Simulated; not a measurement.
Task: Species: the uranium ion U61+. Configuration: [Ar] 3d10 4s2 4p1. Method: Dirac Kohn-Sham, relativistic LDA (MacDonald-Vosko exchange, VWN5 correlation), spin-unpolarised, spherical densities, finite nucleus; open shells fill j = l - 1/2 first; Fermi nuclear charge, rms radius 5.8571 fm; computed with a radial shooting solver on a logarithmic mesh with Libxc functionals. Some entries of the table are withheld. Estimate them.

orbital,occ.,eigenvalue (eV),<r> (bohr)
1s1/2,2,-118485.9,0.01373
2s1/2,2,-25133.11,0.05671
2p1/2,2,-24416.68,0.04590
2p3/2,4,-20632.67,0.05600
3s1/2,2,-8907.042,0.1452
3p1/2,2,-8587.546,0.1360
3p3/2,4,-7675.656,0.1530
3d3/2,4,(1),(2)
3d5/2,6,(3),(4)
4s1/2,2,-4404.673,0.2865
4p1/2,1,-4263.571,0.2806
4p3/2,0,-3942.785,0.3043
4d3/2,0,-3731.664,0.2891
4d5/2,0,-3663.868,0.2955
5s1/2,0,-2620.876,(5)

Result: 
(1) 3d3/2 eigenvalue (eV): -7180.243
(2) 3d3/2 <r> (bohr): 0.1314
(3) 3d5/2 eigenvalue (eV): -6990.434
(4) 3d5/2 <r> (bohr): 0.1364
(5) 5s1/2 <r> (bohr): 0.4770

Time and hardware: the run behind this took 0.1 s on one thread (processor not recorded).
